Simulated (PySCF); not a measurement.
H4NSi, charge -1, singlet, geometry from GFN2-xTB (a state made from the parent by changing its charge) (in this run its highest filled SCF level lies above zero, so its values depend strongly on the basis, on diffuse functions most of all). Base run: DF-B3LYP/def2-SV(P) run with PySCF.

PySCF was given this input:
```python
from pyscf import gto, scf, dft

mol = gto.M(
    atom='''
N     1.060816   -0.446749   -0.278868
Si   -0.432845    0.146065    0.084595
H     1.844198    0.031176    0.166232
H    -0.949830    0.136331    1.526224
H    -1.448068   -0.671379   -0.651863
H    -0.812176    1.586205   -0.272849
''',
    basis='def2-sv(p)',
    charge=-1,
    spin=0,
    verbose=4,
)

mf = dft.RKS(mol)
mf.xc = 'b3lyp'
mf = mf.density_fit(auxbasis='def2-universal-jkfit')
mf.kernel()
```

Each row names what was changed in the base input (with any setting that the change needs).

```tsv
change	basis functions	E (Eh)	HOMO (eV)	HOMO-LUMO gap (eV)	core-seconds (rough)
base	40	-346.50794	0.87	6.15	3
basis = LANL2DZ	25	-60.99370	0.98	5.87	2
basis = 6-31G	30	-346.56074	0.98	5.57	3
basis = 6-31G*	40	-346.62781	0.97	5.74	3
basis = pcseg-1	52	-346.64567	0.49	5.40	4
basis = cc-pV(D+d)Z	57	-346.66040	0.85	6.03	4
basis = 6-311G**	68	-346.69162	0.45	5.42	4
basis = aug-pcseg-1	86	…	…	…	5
basis = aug-cc-pVDZ	86	-346.67904	0.00	3.16	5
basis = def2-TZVP	92	-346.71156	0.28	5.34	5
basis = pc-2	120	-346.72509	0.12	5.10	7
basis = def2-QZVP	247	-346.73256	0.07	4.95	20
basis = def2-QZVPP	247	-346.73256	0.07	4.95	10
```

### Question
Fill in the missing entries.

### Answer

- basis = aug-pcseg-1, E (Eh): -346.66435
- basis = aug-pcseg-1, HOMO (eV): -0.04
- basis = aug-pcseg-1, HOMO-LUMO gap (eV): 3.09

Totals compare only among sets that treat the same electrons; sets with core potentials leave the core out.
